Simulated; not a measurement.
Reactions of ClFH2N2W, SMILES `[NH]=[W](=[NH])([F])[Cl]`.

Computed with an electronic-structure code on PBE0-D4/def2-TZVP structures; ΔE is electronic, products minus reactants. CCSD(T)/CBS is the MP2 limit (def2-TZVPP, def2-QZVPP) plus CCSD(T) − MP2 in def2-TZVPP, frozen cores. This one scheme is used for every species. Functionals use def2-TZVPP. def2 core potentials past Kr. For In, Sn, W outer-core shells are correlated without core-valence functions, which leaves a few kJ/mol of doubt a bond. Each species was taken in one conformer, which may not be the lowest.

```
                                                                                                         reaction  ωB97M-V (eV)  r2SCAN-D4 (eV)  B2PLYP (eV)  CCSD(T)/CBS(def2) (eV)
          `[NH]=[W](=[NH])([F])[Cl]` + `[CH3][Al]([SH])[SH]` → `[CH3][W](=[NH])(=[NH])[Cl]` + `[F][Al]([SH])[SH]`         -0.47           -0.43        -0.53                   -0.62
                      `[NH]=[W](=[NH])([F])[Cl]` + `CO[SiH](N)Cl` → `[NH]=[W](=[NH])([NH2])[F]` + `CO[SiH](Cl)Cl`          0.11            0.15         0.18                    0.13
                    `[NH]=[W](=[NH])([F])[Cl]` + `[NH2][InH][OH]` → `[NH]=[W](=[NH])([NH2])[Cl]` + `[OH][InH][F]`         -0.07           -0.06        -0.08                   -0.12
        `[NH]=[W](=[NH])([F])[Cl]` + `C[NH][Al]([CH3])[Cl]` → `[NH]=[W](=[NH])([Cl])[Cl]` + `C[NH][Al]([CH3])[F]`         -0.21           -0.20        -0.32                   -0.34
      `[NH]=[W](=[NH])([F])[Cl]` + `N[Si@H](O)[Si@H](N)O` → `[NH]=[W](=[NH])([OH])[F]` + `N[Si@H](Cl)[Si@@H](N)O`          0.11            0.11         0.21                    0.19
            `[NH]=[W](=[NH])([F])[Cl]` + `O[SiH](F)O[SiH2]Cl` → `[NH]=[W](=[NH])([F])[F]` + `O[SiH](Cl)O[SiH2]Cl`          0.53            0.54         0.65                    0.67
`[NH]=[W](=[NH])([F])[Cl]` + `C[O][Sn]([CH3])([F])[SH]` → `C[O][W](=[NH])(=[NH])[Cl]` + `[CH3][Sn]([F])([F])[SH]`         -0.17           -0.18        -0.21                   -0.19
                                      `[NH]=[W](=[NH])([F])[Cl]` + `CBCl` → `[CH3][W](=[NH])(=[NH])[F]` + `ClBCl`          0.54            0.60         0.60                    0.54
```

Largest T1 diagnostic: 0.020, for `[NH]=[W](=[NH])([OH])[F]`.

Wall-clock times of runs on species here (4 to 14 atoms): PBE0-D4/def2-TZVPP single point (25 runs), 1 to 14 s each on 2 to 4 threads, plus one NVIDIA H100 GPU for 5 of the runs; B97M-V/def2-TZVPP single point (19 runs), 2.5 to 12 s each on 2 to 4 threads, plus one NVIDIA H100 GPU for one of the runs; MP2/def2-QZVPP single point (21 runs), 3.2 to 36 s each on 2 to 4 threads, plus one NVIDIA H100 GPU for 5 of the runs; PBE0-D4/def2-TZVP vibrational analysis (18 runs), 13 s to 3.3 min each on 2 to 4 threads. They ran on various AMD EPYC and Arm Neoverse processors (where recorded). Some hosts and some GPUs were shared with other jobs. The program was a development build.
